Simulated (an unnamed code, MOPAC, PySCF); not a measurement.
Hf@Si16, neutral singlet in the gas phase. The multiplicity was assumed; other spin states weren't computed. In the def2 sets core potentials replace the inner electrons of Hf.

Z-matrix (Å, degrees):
```
Hf
Si 1 2.7015
Si 2 2.6227 1 64.76
Si 3 2.4657 2 67.48 1 -75.54
Si 3 2.4661 4 126.81 2 -33.82
Si 4 2.4661 3 112.79 5 -8.97
Si 6 2.4657 4 126.79 3 8.93
Si 5 2.4665 3 112.87 4 8.90
Si 5 2.5394 3 61.72 4 -99.56
Si 9 2.4791 5 110.32 3 124.79
Si 10 2.4756 9 125.87 5 -58.59
Si 11 2.4763 10 60.02 9 -67.54
Si 12 2.4783 11 91.41 10 131.54
Si 12 2.4792 11 125.83 10 67.17
Si 11 2.4792 10 91.47 12 131.44
Si 10 2.4799 11 91.19 12 -131.56
Si 11 2.4801 10 125.83 12 67.24
```
Charge 0, spin multiplicity 1.

All levels are single points at this geometry (PBE-D3(BJ)/def2-SVP); Pople sets use spherical d functions. Orbital energies aren't observables, and empty levels follow the basis.

B3LYP-D3(BJ)/def2-SVPD in the unnamed code gives HOMO (eV) = -6.49.

Problem. Estimate the HOMO (eV) from each of these levels: PBE-D3(BJ)/def2-SVPD in the unnamed code; PBE0-D3(BJ)/def2-SVPD in the unnamed code; r2SCAN-D4/def2-SVPD in the unnamed code; B3LYP/6-31G* (LANL2DZ on Hf) in PySCF; PBE/6-31G* (LANL2DZ on Hf) in PySCF; HF/6-31G* (LANL2DZ on Hf) in PySCF; PM6 in MOPAC; PM7 in MOPAC.

Solution. 
```csv
level,HOMO (eV)
PBE-D3(BJ)/def2-SVPD in the unnamed code,-5.96
PBE0-D3(BJ)/def2-SVPD in the unnamed code,-6.75
r2SCAN-D4/def2-SVPD in the unnamed code,-6.16
B3LYP/6-31G* (LANL2DZ on Hf) in PySCF,-6.52
PBE/6-31G* (LANL2DZ on Hf) in PySCF,-6.01
HF/6-31G* (LANL2DZ on Hf) in PySCF,-8.20
PM6 in MOPAC,-7.49
PM7 in MOPAC,-8.13
```
